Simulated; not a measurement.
Relaxations of different proposals for one formula. C2H8F2Si2, drawn as FC[SiH]([SiH3])CF. Multiplicity 1 throughout.

Start A:

```xyz
14

F     -0.7154     2.5923    -0.1523
C     -1.0921     1.3927     0.4200
Si    -0.2867    -0.0180    -0.5004
Si     1.9340     0.1912    -0.3921
C     -0.7971    -1.6406     0.2694
F     -0.3968    -1.6726     1.5914
H     -0.7716     1.3724     1.4819
H     -2.1950     1.2871     0.3645
H     -0.7124     0.0094    -1.9073
H      2.3336     1.4675    -1.0029
H      2.3583     0.1606     1.0153
H      2.5610    -0.9216    -1.1203
H     -1.9002    -1.7438     0.2147
H     -0.3197    -2.4766    -0.2819
```
Charge 0, spin multiplicity 1.

Method: PBE0/def2-TZVP, restricted.

A symmetric start tends to keep its symmetry and may stop on a saddle point; such points were followed down their imaginary modes. ΔE is the electronic energy of the final structure above the lowest one found. Bonds are judged by distance (1.2 times the sum of covalent radii, 1.32 for bridging hydrogen, 1.5 where pieces are held stiffly; atoms across a flat four-ring of two O, N, S or halogen bridges, and doubly bridged s-block atoms, are not joined). A few starts can't show that the lowest structure is among them.

```json
[
 {"": "A", "start": "torsions set: F1-C2-Si3-Si4 = 60 deg, Si4-Si3-C5-F6 = 60 deg, C2-Si3-Si4-H10 = -60 deg", "first stationary point": "minimum", "final structure": "same bonds", "point group; torsions F1-C2-Si3-Si4, Si4-Si3-C5-F6, C2-Si3-Si4-H10 (°)": "C1; 50, 57, -70", "ΔE (kcal/mol)": "0.6"},
 {"": "B", "start": "torsions set: F1-C2-Si3-Si4 = 180 deg, Si4-Si3-C5-F6 = -120 deg, C2-Si3-Si4-H10 = 0 deg", "first stationary point": "minimum", "final structure": "same bonds", "point group; torsions F1-C2-Si3-Si4, Si4-Si3-C5-F6, C2-Si3-Si4-H10 (°)": "C1; -177, -55, -56", "ΔE (kcal/mol)": "0.7"},
 {"": "C", "start": "torsions set: F1-C2-Si3-Si4 = -120 deg, Si4-Si3-C5-F6 = 120 deg, C2-Si3-Si4-H10 = 120 deg", "first stationary point": "first-order saddle (Cs; mode on H; against the end: another conformation, C–Si–Si–H torsions 1/119/120° against 59/61/179°)", "final structure": "same bonds", "point group; torsions F1-C2-Si3-Si4, Si4-Si3-C5-F6, C2-Si3-Si4-H10 (°)": "Cs; 176, -176, -179", "ΔE (kcal/mol)": "___"},
 {"": "D", "start": "force-field geometry of the drawing", "first stationary point": "minimum", "final structure": "same bonds", "point group; torsions F1-C2-Si3-Si4, Si4-Si3-C5-F6, C2-Si3-Si4-H10 (°)": "C1; 50, 57, 171", "ΔE (kcal/mol)": "0.6"},
 {"": "E", "start": "torsions set: F1-C2-Si3-Si4 = 180 deg, Si4-Si3-C5-F6 = 120 deg, C2-Si3-Si4-H10 = 0 deg", "first stationary point": "minimum", "final structure": "same bonds", "point group; torsions F1-C2-Si3-Si4, Si4-Si3-C5-F6, C2-Si3-Si4-H10 (°)": "C1; 179, 53, 55", "ΔE (kcal/mol)": "0.0"}
]
```

Task: Estimate the withheld entries.

Result: 
- C, ΔE (kcal/mol): 1.6
